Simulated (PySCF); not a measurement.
## Structure from NMR data

The spectra below were simulated for a compound C5H4F4.

$^{1}$H NMR (400 MHz, computed): δ 2.80 (m, 2H), 2.29 (m, 2H).

$^{13}$C{$^{1}$H} NMR (computed): δ 162.2, 127.6, 114.1, 34.0, 19.4.

Theory: GFN2-xTB structure, shielding tensors at PBE0/pcSseg-1 (GIAO), in PySCF 2.14 (averaged over atoms made equivalent by symmetry, fast rotation or ring inversion, a single conformation, no relativistic terms, no solvent model).

References, each an isolated molecule treated in the same way: $^{1}$H (31.72 ppm) and $^{13}$C (186.93 ppm) against TMS.

**Question.** Which of these isomers gave the spectra?
A. FC1=C(C(F)(F)F)CC1
B. F/C=C/CC(F)=C(F)F
C. C=C(/C=C/F)C(F)(F)F

**Answer.** A. 

- The formula gives 2 degrees of unsaturation (1 ring in the answer).
- 5 carbon signals for 5 carbons: no two carbons are equivalent.
- Carbon types of the structure: 3 × C, 2 × CH2, which accounts for all hydrogens.
- δC 162.2, 114.1: fully substituted alkene carbon; as expected for a trigonal carbon in a double bond.
- δC 127.6: CF3 carbon; 3 electronegative neighbours deshield it.
- δC 34.0, 19.4: allylic sp3 CH2; aliphatic region, no heteroatom directly attached.
- δH 2.80, 2.29: hydrogen on an allylic sp3 CH2; allylic position.

The others: C=C(/C=C/F)C(F)(F)F would give 4 signals for carbon-bound and other non-exchanging H, not 2; F/C=C/CC(F)=C(F)F would give 3 signals for carbon-bound and other non-exchanging H, not 2.

Splittings by $^{19}$F in the carbon and heteronuclear signals aren't shown, as no couplings were computed. Shifts are as computed. Against solution values, carbons near 30 ppm lie about +3 ppm off and those near 130 ppm about +5 ppm. Of 1211 compounds with measured shifts, 218 miss one by over three times the rms of a fit or turn the order of signals round; such compounds aren't used in these exercises. Multiplicities follow the n + 1 count of equivalent neighbours, as no J values were calculated; m marks all less simple cases, F and P coupling included.

Timing: 3 timed runs behind this (PBE0/pcSseg-1 NMR shielding; inputs of 13 atoms) needed 24 to 33 s of wall time each, on one thread (processor not recorded).
